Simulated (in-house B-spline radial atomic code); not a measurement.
The outermost shell (largest non-relativistic mean radius) with and without relativity; Dirac values are averaged over j. Computed with a radial B-spline atomic code at the basis-set limit: non-relativistic Hartree-Fock and Dirac-Hartree-Fock, averages of the configuration (point nuclei without relativity, finite nuclei with it).

```csv
ion,configuration,outermost shell,radius non-relativistic (bohr),radius Dirac (bohr),radius change (%),level non-relativistic (eV),level Dirac (eV),spin-orbit splitting (eV)
Li,[He] 2s1,2s,3.8737,3.8733,-0.0087405,-5.342,-5.3427,-
Ne,[He] 2s2 2p6,2p,0.96527,0.96514,-0.013322,-23.141,-23.124,0.12414
Cr,[Ar] 3d5 4s1,?,?,?,?,?,?,?
Ru,[Kr] 4d7 5s1,5s,3.8772,3.6971,-4.6439,-5.698,-6.0737,-
Dy,[Xe] 4f10 6s2,6s,4.6984,4.427,-5.7761,-4.797,-5.1073,-
Pt,[Xe] 4f14 5d9 6s1,?,?,?,?,?,?,?
Rf,[Rn] 5f14 6d2 7s2,7s,4.4116,3.4545,-21.693,-5.253,-7.4442,-
Sg,[Rn] 5f14 6d4 7s2,7s,4.1352,3.129,-24.332,-5.664,-8.6771,-
Fl,[Rn] 5f14 6d10 7s2 7p2,7p,3.7465,3.552,-5.1924,-6.172,-6.5675,4.6598
```

Q: Fill in the row of Cr.

A: outermost shell: 4s; radius non-relativistic (bohr): 3.8431; radius Dirac (bohr): 3.7938; radius change (%): -1.2821; level non-relativistic (eV): -5.647; level Dirac (eV): -5.7391.

Q: Fill in the row of Pt.

A: outermost shell: 6s; radius non-relativistic (bohr): 3.7588; radius Dirac (bohr): 3.1388; radius change (%): -16.494; level non-relativistic (eV): -5.931; level Dirac (eV): -7.7338.

Time and hardware: 18 timed runs behind this took 0.02 to 3.2 s of wall time each (median 0.3 s), on one thread (processor not recorded).
